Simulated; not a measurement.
Born–Oppenheimer molecular dynamics of CH6BClSSi (11 atoms, charge 0, multiplicity 1). It starts from a relaxed structure.

These are results of RKS PBE0-D4/STO-3G, not measurements.

```
ensemble        : NVT, Langevin thermostat
time step       : 0.5 fs
steps asked     : 250
set temperature : 50 K
friction        : 0.05 /fs
masses          : H 2.014 u
seed            : 396671
```

First frame:

```xyz
11
Properties=species:S:1:pos:R:3
S -2.158 0.969 0.586
Si -1.120 -0.083 -0.943
B 0.712 -0.568 -0.433
C 1.176 -0.520 1.061
Cl 1.749 1.164 0.428
H -1.283 2.002 0.595
H -1.135 0.669 -2.181
H -1.874 -1.295 -1.173
H 1.469 -1.018 -1.204
H 2.071 -1.058 1.411
H 0.458 -0.319 1.873
```

Question: How far do the bonds stretch over the last three quarters of this one trajectory? (Pairs bonded in most of those frames.)

Answer: 
```json
{"bond": "S1–Si2", "mean (Å)": "2.129", "spread (Å)": "0.010", "shortest": "2.11", "longest": "2.15"}
{"bond": "S1–H6", "mean (Å)": "1.355", "spread (Å)": "0.008", "shortest": "1.34", "longest": "1.37"}
{"bond": "Si2–B3", "mean (Å)": "1.964", "spread (Å)": "0.024", "shortest": "1.92", "longest": "2.00"}
{"bond": "Si2–H7", "mean (Å)": "1.448", "spread (Å)": "0.020", "shortest": "1.41", "longest": "1.48"}
{"bond": "Si2–H8", "mean (Å)": "1.447", "spread (Å)": "0.011", "shortest": "1.42", "longest": "1.47"}
{"bond": "B3–C4", "mean (Å)": "1.562", "spread (Å)": "0.010", "shortest": "1.54", "longest": "1.58"}
{"bond": "B3–Cl5", "mean (Å)": "2.232", "spread (Å)": "0.030", "shortest": "2.18", "longest": "2.28"}
{"bond": "B3–H9", "mean (Å)": "1.171", "spread (Å)": "0.011", "shortest": "1.14", "longest": "1.19"}
{"bond": "C4–Cl5", "mean (Å)": "1.884", "spread (Å)": "0.016", "shortest": "1.86", "longest": "1.92"}
{"bond": "C4–H10", "mean (Å)": "1.103", "spread (Å)": "0.010", "shortest": "1.08", "longest": "1.13"}
{"bond": "C4–H11", "mean (Å)": "1.101", "spread (Å)": "0.009", "shortest": "1.08", "longest": "1.12"}
```

Mean temperature of the second half: 49 K. A run of 0.12 ps of so small a system gives no equilibrium averages. Limits of this set-up: minimal basis.

Time of the run: 6.3 min on 1 thread of Arm Neoverse V2, with other jobs on the host, peak memory 0.098 GiB.
